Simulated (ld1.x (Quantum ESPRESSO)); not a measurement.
**Building the TM potential for scandium (BLYP, scalar-relativistic).**

Input for ld1.x (Quantum ESPRESSO) 7.5:

```
&input
   title='Sc', zed=21., rel=1, dft='BLYP', iswitch=3,
   config='[Ar] 3d1 4s2 4p0 4f-2',
   nld=4, rlderiv=1.85, eminld=-6.0, emaxld=5.0, deld=0.02
 /
 &inputp
   pseudotype=2, tm=.true., lloc=1,
   nlcc=.true., new_core_ps=.true., rcore=1.20,
   file_pseudopw='Sc.UPF', file_wfcaegen='ae.wfc', file_wfcncgen='nc.wfc', file_beta='beta', file_chi='chi'
 /
4
3S  1  0   2.00   0.00  1.30  1.30  0.0
3D  3  2   1.00   0.00  1.50  1.50  0.0
4F  4  3  -2.00   0.05  1.30  1.30  0.0
3P  2  1   6.00   0.00  1.70  1.70  0.0
 &test
   configts(1)='3s2 3p6 3d1 4s2 4p0'
 /
```

Command:

```bash
ld1.x < Sc.in > Sc.out
```

Output (shortened: banner, matrices, multipoles, cross overlaps and the repeated all-electron block are left out):

```
Program LD1 v.7.5
     --------------------------- All-electron run ----------------------------

     Sc
     scalar relativistic calculation

     atomic number is 21.00
     dft =BLYP   lsd =0 sic =0 latt =0  beta=0.20 tr2=1.0E-14
     Exchange-correlation= BLYP
                           (   1   3   1   3   0   0   0)
     mesh =1173 r(mesh) = 100.03074 a.u. xmin = -7.00 dx = 0.01250
     1 Ry =  13.60569312 eV, c = 137.03599908

     n l     nl                  e(Ry)          e(Ha)          e(eV)
     1 0     1S 1( 2.00)      -323.3266      -161.6633     -4399.0820
     2 0     2S 1( 2.00)       -34.8542       -17.4271      -474.2149
     2 1     2P 1( 6.00)       -28.5433       -14.2717      -388.3520
     3 0     3S 1( 2.00)        -4.0226        -2.0113       -54.7297
     3 1     3P 1( 6.00)        -2.4536        -1.2268       -33.3835
     3 2     3D 1( 1.00)        -0.2283        -0.1141        -3.1057
     4 0     4S 1( 2.00)        -0.2968        -0.1484        -4.0380
     4 1     4P 1( 0.00)        -0.0968        -0.0484        -1.3176

     final scf error:  4.4E-15 reached in  29 iterations

     Etot =   -1528.623074 Ry,    -764.311537 Ha,  -20797.976448 eV

     Ekin =    1540.329717 Ry,     770.164859 Ha,   20957.253438 eV
     Encl =   -3630.818951 Ry,   -1815.409476 Ha,  -49399.808435 eV
     Eh   =     640.131404 Ry,     320.065702 Ha,    8709.431443 eV
     Exc  =     -78.265244 Ry,     -39.132622 Ha,   -1064.852894 eV

     normalization and overlap integrals

     s(1S/1S) =  1.000000  <r> =   0.0730  <r2> =    0.0072  r(max) =   0.0476
     s(2S/2S) =  1.000000  <r> =   0.3437  <r2> =    0.1398  r(max) =   0.2845
     s(2P/2P) =  1.000000  <r> =   0.3077  <r2> =    0.1170  r(max) =   0.2329
     s(3S/3S) =  1.000000  <r> =   1.0750  <r2> =    1.3346  r(max) =   0.9213
     s(3P/3P) =  1.000000  <r> =   1.1696  <r2> =    1.6151  r(max) =   0.9685
     s(3D/3D) =  1.000000  <r> =   1.8681  <r2> =    4.8117  r(max) =   1.0974
     s(4S/4S) =  1.000000  <r> =   3.7094  <r2> =   15.8955  r(max) =   3.0587
     s(4P/4P) =  1.000000  <r> =   5.2064  <r2> =   32.0724  r(max) =   4.0775

     ------------------------ End of All-electron run ------------------------

     --------------------- Generating NC pseudopotential ---------------------

      Generating local pot.: lloc=1, matching radius rcloc =   1.7000

      Computing core charge for nlcc:

       r > 1.21 : true rho core
      Core charge pseudized with two Bessel functions
      Integrated core pseudo-charge :   2.41

      Wfc   3S  rcut= 1.291  Using Troullier-Martins method

      Wfc   3D  rcut= 1.500  Using Troullier-Martins method

      Wfc   4F  rcut= 1.291  Using Troullier-Martins method

     ------------------- End of pseudopotential generation -------------------

     Computing logarithmic derivative in   1.84365
     Message from routine run_pseudo:
     Warning: convergence not achieved
     Computing logarithmic derivative in   1.84365
     Computing the partial wave expansion
     R is outside the sphere for l=    0 j= 0.00
       no projector for channel:   1
     R is outside the sphere for l=    2 j= 0.00
     R is outside the sphere for l=    3 j= 0.00

     ---------------------- Testing the pseudopotential ----------------------

     Sc
     scalar relativistic calculation

     atomic number is 21.00   valence charge is 11.00
     dft =BLYP   lsd =0 sic =0 latt =0  beta=0.20 tr2=1.0E-14
     mesh =1173 r(mesh) = 100.03074 xmin = -7.00 dx = 0.01250

     n l     nl             e AE (Ry)        e PS (Ry)    De AE-PS (Ry)
     1 0     3S   1( 2.00)       -4.02256       -4.02258        0.00002
     2 1     3P   1( 6.00)       -2.45365       -2.45365        0.00000
     3 2     3D   1( 1.00)       -0.22826       -0.22826       -0.00000
     2 0     4S   1( 2.00)       -0.29679       -0.30308        0.00629  !
     3 1     4P   1( 0.00)       -0.09684       -0.09774        0.00090

     eps = 3.7E-14  iter =201

     Etot =   -1528.623074 Ry,    -764.311537 Ha,  -20797.976448 eV
     Etotps =   -94.567953 Ry,     -47.283977 Ha,   -1286.662552 eV

     Ekin =      35.298936 Ry,      17.649468 Ha,     480.266492 eV
     Encl =    -191.140325 Ry,     -95.570163 Ha,   -2600.596608 eV
     Ehrt =      73.098837 Ry,      36.549418 Ha,     994.560341 eV
     Ecxc =     -13.561886 Ry,      -6.780943 Ha,    -184.518865 eV
     (Ecc =      -0.996683 Ry,      -0.498341 Ha,     -13.560561 eV)
     Epseu=       1.736485 Ry,       0.868243 Ha,      23.626086 eV

     ---------------------- End of pseudopotential test ----------------------
```

ld1.x takes every shell without a wave as core, so the model core holds the 4s electrons as well and exchange and correlation see them twice. This cancels in the reference configuration, but the file is broken for other ones, and its errors say nothing about a proper core correction.

Generation and configuration tests took about 3.9 s on one core of a shared server CPU.
